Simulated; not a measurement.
Reaction (ligand exchange at a B–N bond): `B[NH][Al]([CH3])[CH3]` + `CB[SiH2]S` → `BS[SiH2]BC` + `[CH3][Al]([CH3])[NH2]`

Computed with an electronic-structure code on PBE0-D4/def2-TZVP structures; ΔE is electronic, products minus reactants. CCSD(T)/CBS adds triple-zeta CCSD(T) − MP2 to the extrapolated MP2 energy (def2 sets, frozen cores). Functionals use def2-TZVPP. Each species was taken in one conformer, which may not be the lowest.

`B[NH][Al]([CH3])[CH3]`:

```xyz
14

B     2.259    0.898   -0.542
N     1.522   -0.154    0.014
Al   -0.288   -0.234    0.127
C    -1.062   -1.824    0.951
C    -1.325    1.257   -0.570
H     3.460    0.863   -0.573
H     1.672    1.846   -0.993
H     2.070   -0.923    0.375
H    -1.795   -2.294    0.287
H    -1.605   -1.562    1.866
H    -0.319   -2.580    1.215
H    -1.155    1.388   -1.643
H    -2.399    1.120   -0.416
H    -1.034    2.199   -0.096
```

`CB[SiH2]S`:

```xyz
11

C     0.701   -1.657    0.149
B    -0.350   -0.683    0.735
Si   -0.685    1.178    0.038
S     0.604    1.521   -1.647
H     0.473   -2.715    0.296
H     1.594   -1.459    0.771
H     1.006   -1.472   -0.882
H    -0.975   -1.009    1.707
H    -0.432    2.199    1.095
H    -2.114    1.327   -0.366
H     0.178    2.770   -1.896
```

`BS[SiH2]BC`:

Z-matrix (Å, degrees):
```
Si
S 1 2.180
B 1 2.008 2 100.3
H 1 1.487 2 105.5 3 120.2
H 1 1.487 2 108.4 3 -123.4
B 2 1.772 1 101.0 3 73.7
C 3 1.549 1 124.1 2 -98.7
H 3 1.200 1 116.4 2 79.1
H 6 1.193 2 116.7 1 -179.2
H 6 1.194 2 121.7 1 1.2
H 7 1.091 3 116.3 1 15.9
H 7 1.092 3 114.5 1 146.4
H 7 1.105 3 102.9 1 -99.8
```

`[CH3][Al]([CH3])[NH2]`:

Cartesian coordinates in Å:
```
C -0.573 1.568 0.862
Al 0.046 0.028 -0.168
C 0.115 -1.790 0.546
N 0.586 0.292 -1.838
H -0.475 2.509 0.316
H -1.627 1.456 1.140
H -0.016 1.669 1.800
H 1.049 -1.957 1.094
H 0.065 -2.549 -0.240
H -0.699 -1.984 1.250
H 0.916 -0.428 -2.460
H 0.612 1.185 -2.302
```

```tsv
level	ΔE (kJ/mol)	difference from CCSD(T)/CBS
PBE-D4	32.7	-5.4
r2SCAN	36.6	-1.5
PBE0	38.4	0.3
HF/def2-TZVPP	52.6	14.5
MP2/def2-TZVPP	37.6	-0.5
CCSD(T)/def2-TZVPP	40.5	2.4
HF/def2-QZVPP	52.7	14.6
MP2/def2-QZVPP	36.3	-1.8
SCS-MP2/def2-QZVPP	39.9	1.8
MP2/CBS(def2)	35.2	-2.9
CCSD(T)/CBS	38.1	0
```

Largest T1 diagnostic among the species: 0.014.

In def2-TZVPP, CCSD(T) changes the Hartree–Fock value by −12.1 kJ/mol (the triples alone add −3.0 kJ/mol) and MP2 changes it by −15.0 kJ/mol. From PBE to PBE0 (25 % exact exchange), in def2-TZVPP and without D4, ΔE moves by +4.3 kJ/mol.

CCSD(T)/CBS has its own doubt, a few kJ/mol and more with outer-core shells, so smaller differences from it don't rank the levels.

Wall-clock times of runs on species here (11 to 14 atoms): PBE-D4/def2-TZVPP single point (4 runs), 2.1 to 5.5 s each; PBE0-D4/def2-TZVPP single point (4 runs), 2.3 to 6.5 s each; MP2/def2-QZVPP single point (4 runs), 17 to 50 s each; PBE0-D4/def2-TZVP relaxation (4 runs), 40 s to 2 min each; PBE0-D4/def2-TZVP vibrational analysis (2 runs), 1.9 to 2.7 min each; CCSD(T)/def2-TZVPP single point (4 runs), 86 s to 6 min each. They ran on 2 to 4 threads of various Arm Neoverse processors. The hosts were shared, and the program was a development build.
